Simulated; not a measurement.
Compare A (`CB[SiH]1C[SiH2]1`) with its isomer B (`BC(=C)[SiH2][SiH3]`).

Program: an electronic-structure code. Geometries: PBE0-D4/def2-TZVP. ΔE: electronic, gas phase. CCSD(T)/CBS is the MP2 limit (def2-TZVPP, def2-QZVPP) plus CCSD(T) − MP2 in def2-TZVPP, frozen cores. DFT in def2-TZVPP. B3LYP here is the variant with VWN-RPA as its local correlation; programs differ in this. Each species was taken in one conformer, which may not be the lowest.

Which is lower in electronic energy at CCSD(T)/CBS, and by how much? (Best estimate.)

Computed: A, by 35.0 kJ/mol.

Give E(B) − E(A) in kJ/mol with r2SCAN-D4, B2PLYP, B3LYP, B3LYP-D4, HF/def2-TZVPP, MP2/def2-TZVPP, PBE0-D4. (Estimate.)

The calculation gave: r2SCAN-D4 61.2, B2PLYP 24.1, B3LYP 17.2, B3LYP-D4 20.0, HF/def2-TZVPP -67.8, MP2/def2-TZVPP 47.7, PBE0-D4 63.9. The order is the other way round with HF/def2-TZVPP.

Largest T1 diagnostic: 0.013.

From PBE to PBE0 (25 % exact exchange), in def2-TZVPP and without D4, E(B) − E(A) moves by −9.9 kJ/mol. In def2-TZVPP, CCSD(T) changes the Hartree–Fock value by +99.3 kJ/mol (the triples alone add +13.0 kJ/mol) and MP2 changes it by +115.5 kJ/mol.

Wall-clock times of runs on species here (14 atoms): PBE0-D4/def2-TZVPP single point (2 runs), 4.3 to 5.5 s each; CCSD(T)/def2-TZVPP single point (2 runs), 14 to 17 min each. They ran on 4 threads of Arm Neoverse V1. The hosts were shared with other jobs. The program was a development build.
